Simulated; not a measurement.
`[CH3][Sn]([F])([F])[Br]` → F₂ + `[CH3][Sn][Br]` at 500 K and 1 bar (stannylene formation by 1,1-elimination).

Isolated molecules relaxed with PBE0-D4/def2-TZVP; ΔE leaves out vibrations. CBS: MP2 limit from def2 TZ/QZ plus the TZ coupled-cluster correction, frozen cores. This one scheme is used for every species. def2 core potentials past Kr. For Br, Sn outer-core shells are correlated without core-valence functions, which leaves a few kJ/mol of doubt a bond. Scalar relativity is left out up to krypton.

```csv
species,CCSD(T)/CBS energy (Eh),H − E (kJ/mol),S (J/(mol·K))
`[CH3][Sn]([F])([F])[Br]`,-3026.91793,155.7,457.5
F₂,-199.39789,21.7,218.2
`[CH3][Sn][Br]`,-2827.25518,125.6,374.3
```

H − E and S are ideal-gas, rigid-rotor, harmonic terms from PBE0-D4/def2-TZVP. 1 Eh = 2625.50 kJ/mol, R = 8.31446 J/(mol·K).

Task: By hand: ΔE, ΔH, ΔS and ΔG.

Result: ΔE = (-199.39789) + (-2827.25518) − (-3026.91793) = 0.26486 Eh = 695.4 kJ/mol. Δ(H − E) = 21.7 + 125.6 − 155.7 = -8.4, so ΔH = 687.0 kJ/mol. ΔS = 218.2 + 374.3 − 457.5 = 135.0 J/(mol·K). ΔG = 687.0 − 500 × (135.0)/1000 = 619.5 kJ/mol.

Task: By hand: the equilibrium constant, and the temperature at which ΔG would vanish if ΔH and ΔS stayed fixed.

Result: log₁₀ K = −ΔG/(RT ln 10) = -64.7. ΔG = 0 at ΔH/ΔS = 5089 K, far beyond where these terms or the molecules hold.

The number of gas molecules changes by +1, which sets the sign of ΔS. A doubt of 5 kJ/mol in ΔE shifts log₁₀ K by 0.5 here. Modes under 60 cm⁻¹, often nearly free rotors, make the harmonic entropy too high. These are equilibria of isolated gas molecules and say nothing of rates. Largest T1 diagnostic: 0.012 (customary marks: 0.02 for closed shells, 0.045 for open ones).

Wall-clock times of runs on species here (2 to 8 atoms): PBE0-D4/def2-TZVP relaxation (3 runs), 1.4 to 25 s each; PBE0-D4/def2-TZVP vibrational analysis (3 runs), 1.4 s to 2.6 min each. They ran on 2 to 4 threads of Arm Neoverse V2 (where recorded). Some hosts were shared with other jobs. The program was a development build.
